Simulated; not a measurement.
Values are calculated unless marked as measured or tabulated.
Be, 4 electrons, occupied as [He] 2s2. Level of theory: scalar-relativistic Kohn-Sham, PBE, spin-polarised, spherical densities, finite nucleus; Fermi nuclear charge, rms radius 2.519 fm (a radial shooting solver on a logarithmic mesh with Libxc functionals).

Radial electron density D(r) = 4 pi r^2 rho(r):

r (bohr)  D(r) (e/bohr)
0.03216          0.3595
0.03569          0.4303
0.0396           0.5134
0.04394          0.6105
0.04875          0.7232
0.0541           0.8531
0.06003           1.002
0.06661           1.170
0.07391           1.360
0.08201           1.569
0.09172           1.818
0.1018            2.067
0.1129            2.331
0.1253            2.603
0.139             2.878
0.1543            3.146
0.1712            3.396
0.19              3.615
0.2108            3.791
0.2339            3.910
0.2595            3.959
0.2879            3.929
0.3195            3.814
0.3574            3.594
0.3965            3.307
0.44              2.955
0.4882            2.558
0.5417            2.140
0.6011            1.729
0.667             1.352
0.7401            1.032
0.8212           0.7835
0.9112           0.6152
1.011            0.5248
1.122            0.5039
1.245            0.5381
1.392            0.6125
1.545            0.6928
1.714            0.7628
1.902            0.8061
2.111            0.8117
2.342            0.7755
2.599            0.7010
2.884            0.5978
3.2              0.4796
3.55             0.3611
3.939            0.2546
4.371            0.1677
4.889           0.09859
5.425           0.05548
6.02            0.02858
6.679           0.01334
7.411          0.005585
8.224          0.002076
9.125         0.0006786

D(r) has 2 maxima, at r = 0.264, 2.03 bohr, and minima at 1.10 bohr, inside which lie 2.06 electrons.

Timing: the run behind this took 0.08 s of wall time on one thread of Arm Neoverse N1. The host was shared with other jobs.
